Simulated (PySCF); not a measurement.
## Proton affinity (−ΔH): calculation against experiment

Level of theory: ωB97X-D3(BJ)/def2-TZVP single points in PySCF, grid level 2; every species was optimised with PBE0-D3(BJ)/def2-SVP. Zero-point and thermal terms (298.15 K, 1 bar) come from unscaled PBE0-D3(BJ)/def2-SVP harmonic frequencies, with soft modes damped to free rotors in the entropy.

| molecule | computed / kJ/mol | measured / kJ/mol | difference |
| --- | --- | --- | --- |
| 4-fluorotoluene, `Cc1ccc(F)cc1` (C7H7F) | 782 | 764 | 18 |
| thiophene, `c1ccsc1` (C4H4S) | 829 | 815 | 14 |
| `C1CCOC1` (C4H8O) | 837 | 822 | 15 |
| `CCSCC` (C4H10S) | 870 | 857 | 13 |
| 2-methylallylamine, `C=C(C)CN` (C4H9N) | 925 | 918 | 8 |
| tert-amylamine, `CCC(C)(C)N` (C5H13N) | 952 | 938 | 14 |

Measured values: NIST Chemistry WebBook, evaluated or the median of agreeing entries. Evaluated proton affinities, basicities and acidities carry uncertainties of about 8 kJ/mol, some more. Mean signed difference 13.7 kJ/mol, mean absolute 13.7 kJ/mol, over these rows.

What do calculation and experiment give for `CS` (CH4S)?

Computed 789 kJ/mol, measured 773 kJ/mol.

Differences come from unrounded values, so a last digit can differ from that of the printed terms.

Run times: 7 timed runs behind this (inputs of 6 to 19 atoms) needed 66 s to 60 min of wall time each (median 17 min), on one thread of various Arm Neoverse processors. The hosts were shared with other jobs.
